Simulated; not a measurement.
Relaxation of CH₂AlNO (6 atoms, charge 0, multiplicity 1), to a largest force component of 0.015 eV/Å in at most 40 steps.

Level of theory: RKS BHLYP/6-31G*.

```xyz
6
Properties=species:S:1:pos:R:3:forces:R:3
N 1.079 -0.877 -1.000 0.92 -1.07 0.64
C 0.366 -0.336 -0.161 1.16 -0.85 -1.49
O -0.514 0.532 -0.051 -1.26 1.14 0.63
Al -0.238 -0.132 1.746 -0.18 0.37 -0.89
H 1.051 -0.639 -1.979 -0.36 0.35 0.09
H -1.327 0.877 2.170 -0.28 0.07 1.03
```

**Question.** Where does it end, and by what steps?

**Answer.** The forces met the threshold. After 9 steps the energy has fallen by 0.982 eV; Al4 moved furthest, 0.60 Å.

```json
{"step": "0", "energy less start (eV)": "0.0000", "largest force component (eV/Å)": "1.488", "accepted": "yes"}
{"step": "1", "energy less start (eV)": "-0.3090", "largest force component (eV/Å)": "1.066", "accepted": "yes"}
{"step": "2", "energy less start (eV)": "-0.5533", "largest force component (eV/Å)": "1.199", "accepted": "yes"}
{"step": "3", "energy less start (eV)": "-0.8354", "largest force component (eV/Å)": "0.952", "accepted": "yes"}
{"step": "4", "energy less start (eV)": "-0.9445", "largest force component (eV/Å)": "0.717", "accepted": "yes"}
{"step": "5", "energy less start (eV)": "-0.9719", "largest force component (eV/Å)": "0.350", "accepted": "yes"}
{"step": "6", "energy less start (eV)": "-0.9672", "largest force component (eV/Å)": "0.636", "accepted": "no"}
{"step": "7", "energy less start (eV)": "-0.9814", "largest force component (eV/Å)": "0.074", "accepted": "yes"}
{"step": "8", "energy less start (eV)": "-0.9816", "largest force component (eV/Å)": "0.024", "accepted": "yes"}
{"step": "9", "energy less start (eV)": "-0.9817", "largest force component (eV/Å)": "0.008", "accepted": "yes"}
```

```xyz
6
Properties=species:S:1:pos:R:3
N 1.180 -0.992 -0.941
C 0.439 -0.416 -0.128
O -0.514 0.595 -0.346
Al -0.510 0.227 1.349
H 1.032 -0.640 -1.885
H -1.210 0.650 2.676
```

Whether the end is a true minimum wasn't checked by a vibrational analysis.

The run took 28 s on 1 thread of Intel(R) Xeon(R) 6975P-C (Granite Rapids) (shared host), peak memory 0.17 GiB.
